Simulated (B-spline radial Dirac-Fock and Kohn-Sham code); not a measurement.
# M5 emission of Md³⁺

System: the Md³⁺ ion, 1s2 2s2 2p6 3s2 3p6 3d10 4s2 4p6 4d10 4f14 5s2 5p6 5d10 5f12 6s2 6p6, inside a Watson sphere of charge -3 and radius 2.4 Å (a model of the Madelung potential; inside it an electron's potential energy is raised by 18.0 eV).

The run's input, task.json:

```json
{"items": [{
  "Z": 101,
  "q": 3,
  "cfg": [[1, 0, 2], [2, 0, 2], [2, 1, 6], [3, 0, 2], [3, 1, 6], [3, 2, 10], [4, 0, 2], [4, 1, 6], [4, 2, 10], [4, 3, 14], [5, 0, 2], [5, 1, 6], [5, 2, 10], [5, 3, 12], [6, 0, 2], [6, 1, 6]],
  "A": 258,
  "rrms": 5.8921,
  "watson": [-3, 2.4],
  "do": ["binding", "quiet", "decay"],
  "holes": ["K", "L1", "L2", "L3", "M1", "M2", "M3", "M4", "M5", "N1", "N2", "N3", "N4", "N5", "N6", "N7"]
}]}
```

Launch: `python xray_run.py task.json out`

Calculated with a radial atomic solver, using independent-particle radiative and Coulomb Auger rates from relativistic LDA hole-state orbitals, with Dirac-Fock energies.

```csv
line,multipole,energy (eV),rate (s⁻¹),share (%)
Mζ1 (M5-N3),E1,3190.3,1.17e+13,2.47
Mα2 (M5-N6),E1,–,2.02e+13,4.27
Mα1 (M5-N7),E1,–,3.96e+14,83.8
M5-O3,E1,4331.8,2.91e+12,0.615
M5-P3,E1,4601.6,4.62e+11,0.0977
M5-O6,E1,4614.9,2.02e+12,0.426
M5-O7,E1,4617.3,3.91e+13,8.28
```

The listed lines hold 100.0 % of the radiative rate. A dash stands for an energy that rests on an unreliable hole state. The radiative width is 0.311 eV in the length form and 0.312 eV in the velocity form; the two differ because the transition energies are not eigenvalue differences of the potential that gave the orbitals.
